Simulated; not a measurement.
Values are calculated unless marked as measured or tabulated.
All-electron atom: Cd2+ in [Ar] 3d10 4s1.75 4p6 4d10 4f0.25 (fractional occupations, a model configuration). Level of theory: scalar-relativistic Kohn-Sham, PBEsol, spin-polarised, spherical densities, finite nucleus; open shells are filled with parallel spins first (spin-orbit coupling, left out, can overturn this in heavy ions); Fermi nuclear charge, rms radius 4.6087 fm (a radial shooting solver on a logarithmic mesh with Libxc functionals).

Normalised radial functions P(r) = r R(r), r in bohr:

r,4f up
0.00168,0.0000
0.001971,0.0000
0.002313,0.0000
0.002693,0.0000
0.003161,0.0000
0.003709,0.0000
0.004352,0.0000
0.005067,0.0000
0.005946,0.0000
0.006978,0.0000
0.008123,0.0000
0.009533,0.0000
0.01119,0.0000
0.01313,0.0000
0.01528,0.0000
0.01793,0.0000
0.02105,0.0000
0.0247,0.0000
0.02875,0.0000
0.03374,0.0000
0.0396,0.0000
0.04647,0.0000
0.0541,0.0000
0.06348,0.0001
0.0745,0.0001
0.08672,0.0002
0.1018,0.0004
0.1194,0.0006
0.1402,0.0010
0.1632,0.0014
0.1915,0.0022
0.2247,0.0032
0.2637,0.0046
0.307,0.0064
0.3602,0.0087
0.4227,0.0116
0.4921,0.0149
0.5775,0.0189
0.6777,0.0236
0.7953,0.0290
0.9259,0.0351
1.087,0.0430
1.275,0.0533
1.496,0.0673
1.742,0.0853
2.044,0.1107
2.399,0.1441
2.815,0.1865
3.277,0.2344
3.846,0.2891
4.513,0.3459
5.254,0.4001
6.166,0.4290
7.235,0.4075
8.491,0.3355
9.885,0.2452
11.6,0.1511
13.61,0.0764
15.97,0.0305
18.6,0.0099
21.82,0.0023

4f up: eigenvalue -5.096 eV, 0 radial nodes, <r> = 6.84 bohr, 90 % of the charge inside 9.89 bohr.

The run behind this took 0.37 s of wall time on one thread (processor not recorded).
